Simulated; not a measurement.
A set of 12 reactions (carbene extrusion), with CCSD(T)/CBS values in kJ/mol:

| reaction | ΔE |
| --- | --- |
| `FC[SiH2]I` → `[CH]F` + `[SiH3]I` | 379.5 |
| `CO[SiH2]N[SiH2]Cl` → `[CH2]` (triplet) + `O[SiH2]N[SiH2]Cl` | 380.6 |
| `CN[SiH](C)O` → `[CH2]` (triplet) + `CN[SiH2]O` | 486.0 |
| `CC(F)C(F)F` → `FCC(F)F` + `[CH2]` (triplet) | 456.8 |
| `B[SiH2]C(F)Cl` → `B[SiH2]Cl` + `[CH]F` | 229.5 |
| `CB[TeH]` → `[CH2]` (triplet) + `B[TeH]` | 483.6 |
| `[CH3][Al]([SiH3])[O][SiH3]` → `[SiH3][O][AlH][SiH3]` + `[CH2]` (triplet) | 483.9 |
| `C=C(CC)CC` → `C=C(C)CC` + `[CH2]` (triplet) | 434.2 |
| `C[O][Zr]([OH])([NH]C(C)(C)C)[O]C` → `[CH2]` (triplet) + `C[O][Zr]([OH])([NH]C(C)C)[O]C` | 450.6 |
| `FC(F)(Cl)C[SiH3]` → `[CH2]` (triplet) + `FC(F)([SiH3])Cl` | 479.2 |
| `OC[SiH](F)CF` → `[CH2]` (triplet) + `OC[SiH](F)F` | 211.6 |
| `C[NH][Al]([NH2])[OH]` → `[CH2]` (triplet) + `[NH2][Al]([NH2])[OH]` | 389.1 |

Program: an electronic-structure code. Geometries: PBE0-D4/def2-TZVP. ΔE: electronic, gas phase. CCSD(T)/CBS is the MP2 limit (def2-TZVPP, def2-QZVPP) plus CCSD(T) − MP2 in def2-TZVPP, frozen cores. This one scheme is used for every species. DFT in def2-TZVPP. B3LYP here is the variant with VWN-RPA as its local correlation; programs differ in this. Triplets are unrestricted, without spin–orbit coupling. Elements past krypton have def2 core potentials. For I, Te, Zr outer-core shells are correlated without core-valence functions, which leaves a few kJ/mol of doubt a bond. Each species was taken in one conformer, which may not be the lowest.

Give the mean, mean absolute and largest difference (level minus CCSD(T)/CBS, kJ/mol) for: r2SCAN-D4, PBE0-D4, ωB97X-V, ωB97M-V, PBE, r2SCAN, PBE0, B3LYP, HF/def2-TZVPP, MP2/def2-TZVPP, SCS-MP2/def2-TZVPP, CCSD(T)/def2-TZVPP, MP2/def2-QZVPP, MP2/CBS(def2). (Best estimate.)

Computed: 
```
             level    mean  mean absolute  largest
         r2SCAN-D4   -13.7           21.3    -26.2
           PBE0-D4     3.2            7.1     26.8
           ωB97X-V    10.9           10.9     22.9
           ωB97M-V     3.2            3.4     11.5
               PBE     2.8            7.5     20.7
            r2SCAN   -15.8           22.8    -29.6
              PBE0    -3.1           10.3     20.4
             B3LYP   -16.5           16.5    -30.3
     HF/def2-TZVPP  -133.6          133.6   -159.6
    MP2/def2-TZVPP     4.2            5.5     20.1
SCS-MP2/def2-TZVPP     1.2            1.8      4.3
CCSD(T)/def2-TZVPP   -10.1           10.1    -13.8
    MP2/def2-QZVPP     9.9           10.3     24.8
     MP2/CBS(def2)    14.3           14.3     28.5
```

The largest T1 diagnostic in the set is 0.018, for `[CH]F` (customary mark 0.02).

CCSD(T)/CBS is a level of theory with its own doubt, and the functionals carry their triple-zeta basis error, so these figures describe this set and don't rank the functionals.

Wall times of runs on species here (3 to 28 atoms): PBE0-D4/def2-TZVPP single point (26 runs), 0.5 to 12 s each on 2 to 10 threads, plus one NVIDIA H100 GPU for 4 of the runs; B97M-V/def2-TZVPP single point (17 runs), 1.1 to 15 s each on 2 to 10 threads, plus one NVIDIA H100 GPU for 3 of the runs; wB97M-V/def2-TZVPP single point (26 runs), 1.6 to 16 s each on 2 to 10 threads, plus one NVIDIA H100 GPU for 4 of the runs; MP2/def2-QZVPP single point (22 runs), 4 to 38 s each on 2 to 10 threads, plus one NVIDIA H100 GPU for 4 of the runs; PBE0-D4/def2-TZVP relaxation (26 runs), 2.4 s to 4.1 min each on 2 to 10 threads, plus one NVIDIA H100 GPU for 4 of the runs; PBE0-D4/def2-TZVP vibrational analysis (14 runs), 1.9 s to 4.3 min each on 2 to 4 threads. They ran on various AMD EPYC, Arm Neoverse and Intel Xeon processors (where recorded). Some hosts and some GPUs were shared, and the program was a development build.
